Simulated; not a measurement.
Ni2+, 26 electrons, occupied as [Ne] 3s2 3p5.5 3d8 4p0.5 (fractional occupations, a model configuration).

Method: non-relativistic Kohn-Sham, Tao-Mo meta-GGA, spin-unpolarised, spherical densities, point nucleus; meta-GGA in the generalised Kohn-Sham scheme; computed with a radial shooting solver on a logarithmic mesh with Libxc functionals.

Energy parts (hartree):
total: -1505.45614
kinetic: 1504.43848
electron-nucleus: -3570.39465
Hartree: 622.30599
exchange-correlation: -61.80596

Orbitals (lengths in bohr, moments of r in powers of bohr; <r^-3> diverges for s and p1/2; r(max) is where P^2 peaks; r(90%) holds 90 % of the orbital's charge):
\begin{tabular}{lrrrrrr}
orbital & occ. & eigenvalue (hartree) & r(90%) & <r^2> & <r^-3> & r(max) \\ \hline
1s & 2 & -299.9898 & 0.0975 & 0.004022 & - & 0.03613 \\
2s & 2 & -36.42320 & 0.383 & 0.07234 & - & 0.2071 \\
2p & 6 & -31.83402 & 0.354 & 0.05747 & 596.9 & 0.1661 \\
3s & 2 & -4.91756 & 1.12 & 0.6431 & - & 0.6467 \\
3p & 5.5 & -3.51225 & 1.20 & 0.7129 & 75.20 & 0.6502 \\
3d & 8 & -1.20218 & 1.59 & 1.112 & 7.479 & 0.6249 \\
4s & 0 & -0.83235 & 3.44 & 6.205 & - & 2.025 \\
4p & 0.5 & -0.59150 & 4.13 & 8.821 & 5.330 & 2.400 \\
4d & 0 & -0.29757 & 6.28 & 20.22 & 0.4206 & 3.612 \\
\end{tabular}

The highest occupied level is 4p at -16.095 eV. The configuration is held as typed, so some empty levels lie below it. Virial ratio -V/T = 2.00068. The electron density at the nucleus is 1.496e+04 e/bohr^3. The density falls to 0.001 e/bohr^3 at r = 3.46 bohr.

The calculation behind this took 0.13 s of wall time on one thread (processor not recorded).
